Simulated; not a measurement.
Relaxation of a periodic cell of 17 atoms, Si16P (host Si, host structure diamond, interstitial P), to a largest force component of 0.08 eV/Å in at most 25 steps.

Level of theory: DFT PBE-D3(BJ), scalar-relativistic, plane waves, PAW. Settings: accuracy low, PAW set soft_1, cutoff 420 eV, k mesh 2x2x2, fermi-dirac smearing 0.02 eV, spin collinear.

```xyz
17
Lattice="0.0000 5.4300 5.4300 5.4300 0.0000 5.4300 5.4300 5.4300 0.0000" Properties=species:S:1:pos:R:3:forces:R:3
Si 0.000 0.000 0.000 0.30 -0.29 -0.35
Si 1.357 1.357 1.357 0.60 -0.03 -0.04
Si 2.715 2.715 0.000 -0.09 0.11 -0.16
Si 4.072 4.072 1.357 0.05 -0.66 -0.05
Si 2.715 0.000 2.715 -0.14 -0.13 0.11
Si 4.072 1.357 4.072 -0.02 0.03 -0.42
Si 5.430 2.715 2.715 0.13 0.14 0.09
Si 6.787 4.072 4.072 0.00 -0.01 0.03
Si 0.000 2.715 2.715 0.42 0.45 0.38
Si 1.357 4.072 4.072 0.03 -0.02 0.02
Si 2.715 5.430 2.715 -0.51 -0.47 0.44
Si 4.072 6.787 4.072 0.02 0.02 0.81
Si 2.715 2.715 5.430 -0.21 0.22 -0.23
Si 4.072 4.072 6.787 -0.04 0.51 -0.07
Si 5.430 5.430 5.430 0.10 -0.09 -0.16
Si 6.787 6.787 6.787 -0.57 0.07 -0.08
P 9.514 6.760 6.851 -0.06 0.15 -0.33
```

Task: Where does it end, and by what steps?

Result: It converged. The threshold is loose, so the end isn't yet a minimum. The force dipped under the threshold on the way, but the program's further checks kept it going. Limits of this set-up: coarse k mesh, low accuracy level. After 6 steps the energy has fallen by 0.118 eV; P17 moved furthest, 0.06 Å.

| step | energy less start (eV) | largest force component (eV/Å) | accepted |
| --- | --- | --- | --- |
| 0 | 0.0000 | 0.810 | yes |
| 1 | -0.1076 | 0.234 | yes |
| 2 | -0.1175 | 0.035 | yes |
| 3 | -0.1178 | 0.029 | yes |
| 4 | -0.1181 | 0.016 | yes |
| 5 | -0.1184 | 0.020 | yes |
| 6 | -0.1182 | 0.053 | yes |

```xyz
17
Lattice="0.0000 5.4300 5.4300 5.4300 0.0000 5.4300 5.4300 5.4300 0.0000" Properties=species:S:1:pos:R:3
Si 0.015 -0.014 -0.009
Si 1.387 1.362 1.357
Si 2.707 2.728 -0.011
Si 4.080 4.023 1.351
Si 2.712 -0.007 2.722
Si 4.080 1.357 4.044
Si 5.441 2.722 2.720
Si 6.788 4.073 4.067
Si 0.018 2.727 2.737
Si 1.364 4.077 4.075
Si 2.705 5.413 2.738
Si 4.083 6.796 4.129
Si 2.705 2.727 5.418
Si 4.082 4.101 6.790
Si 5.445 5.421 5.422
Si 6.740 6.789 6.785
P 9.465 6.765 6.816
```

Whether the end is a true minimum wasn't checked by a vibrational analysis.

The run took 47 s on 1 thread of AMD EPYC 9R45 96-Core Processor (Zen 5), on a shared host, peak memory 0.71 GiB.
